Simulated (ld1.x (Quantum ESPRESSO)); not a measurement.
**Building the ultrasoft potential for zinc (Zn) (PBE, scalar-relativistic).**

```
Element                 : Zn
Generator               : ld1.x (Quantum ESPRESSO) 7.5
Type                    : ultrasoft
Functional              : PBE
Relativity              : scalar-relativistic
Frozen core             : [Ne] 3s2
Valence charge          : 18
Reference configuration : 3p6 3d10 4s2 4p0
Partial waves           : 4s (bound): rcut 1.10, rcutus 1.50 bohr; 4s channel at 2.8 Ry: rcut 1.10, rcutus 1.50 bohr; 3p (bound): rcut 1.45, rcutus 1.60 bohr; 4p (bound, empty): rcut 1.45, rcutus 1.60 bohr; 3d (bound): rcut 0.85, rcutus 1.20 bohr; 3d channel at 0.5 Ry: rcut 0.85, rcutus 1.20 bohr; 4f channel at 0.15 Ry: rcut 1.40, rcutus 1.55 bohr; 4f channel at 0.85 Ry: rcut 1.40, rcutus 1.55 bohr
Local potential         : all-electron potential smoothed inside 0.90 bohr (lloc = -2)
Core correction         : Bessel-smoothed model core, default radius (core density twice the valence density)
Augmentation charge     : PSQ, inside the norm-conserving radii
```

(1) Does the generator finish with these settings?

Answers

(1) No. ld1.x (Quantum ESPRESSO) 7.5 stopped with "chargeps: negative rho": the pseudo-density turned negative during the self-consistent test, most likely because a state had been found with a wrong node count and its wave set to zero before. Before that it printed "Warning: n=1, l=0 expected 0 nodes, found 1".

Cost: the run behind this lasted 0.49 s of wall time on one thread (processor not recorded).
